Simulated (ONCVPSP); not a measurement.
# Building the ONCV potential for germanium (Ge) (PBE, scalar-relativistic).

Ge (Z = 32), optimised norm-conserving Vanderbilt (ONCV), made with ONCVPSP 4.0.1 (PBE, scalar-relativistic). Core [Ar], reference 3d10 4s2 4p2. Waves: 4s: rc 1.85 bohr, ncon 4, nbas 7, qcut 3.2 1/bohr, 3 projectors, debl 3.4 Ha; 4p: rc 1.90 bohr, ncon 4, nbas 7, qcut 3.5 1/bohr, 1 projector; 3d: rc 1.05 bohr, ncon 3, nbas 8, qcut 12.9 1/bohr, 2 projectors, debl 1.6 Ha. Local part: polynomial inside 0.70 bohr (lpopt 1, dvloc0 -1 Ha). Core correction: Teter function, fcfact 5, rcfact 1.45.

All-electron outer shells of the reference configuration (PBE, scalar-relativistic, ld1.x):

```
shell  level (eV)  outermost node (bohr)  outermost maximum (bohr)
   3s     -168.49                   0.26                      0.54
   3p     -115.62                   0.23                      0.54
   3d      -29.31                      –                      0.50
   4s      -11.73                   0.77                      1.75
   4p       -3.90                   0.82                      2.22
```

Question: Does the generator finish with these settings?

Answer: Yes, a potential is produced and its reference levels are reproduced.

Question: Estimate the cutoffs (Ha) at which the residual kinetic energy of the hardest occupied pseudo-wave falls to 1 and 0.1 mHa per electron.

Answer: 75 Ha and 85 Ha.

Question: What does a ghost test show?

Answer: Ghosts flagged at negative energy: p at -17.3 eV; GHOST(+) flagged for s at 71.8 eV. A true bound ghost makes a file unfit for plane-wave use.

Question: Which valence shell sets the plane-wave cutoff?

Answer: 3d: 75 Ha for 1 mHa per electron, against 25 Ha for 4s.

Its largest configuration-test error is -3.2 meV (3d10 4s2 4p1). 3 of 4 tests not solved or not reliable.

The ONCVPSP run behind this took 3.9 s of wall time on one thread (processor not recorded).
